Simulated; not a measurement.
Dispersion coefficients C6 (hartree bohr^6) between ground-configuration atoms and ions, from the Casimir-Polder integral (3/pi) of alpha_A(iw) alpha_B(iw). Method: non-relativistic Kohn-Sham, LB94 model potential, spin-polarised, spherical densities, point nucleus; open shells are filled with parallel spins first (spin-orbit coupling, left out, can overturn this in heavy ions); computed with a radial shooting solver on a logarithmic mesh with Libxc functionals. Response by self-consistent Sternheimer equations with the Hartree and adiabatic LDA kernel. For heavy and open-shell atoms this level of theory can miss by tens of per cent.

C6        Li+     Ta   Ce3+     Ga
Li+   0.08167
Ta      5.419   1023
Ce3+    1.833  174.8  48.33
Ga      3.190  573.5  102.4  323.8

Static polarisabilities (bohr^3): Li+ ([He]) 0.1985, Ta ([Xe] 4f14 5d3 6s2) 83.73, Ce3+ ([Xe] 4f1) 7.667, Ga ([Ar] 3d10 4s2 4p1) 42.90. The combination rule 2 Ca Cb / ((alpha_b/alpha_a) Ca + (alpha_a/alpha_b) Cb) gives 4.532 for Li+-Ta, against 5.419 from the integral.

Timing: 4 timed runs behind this took 0.07 to 1.5 s of wall time each, on one thread (processor not recorded).
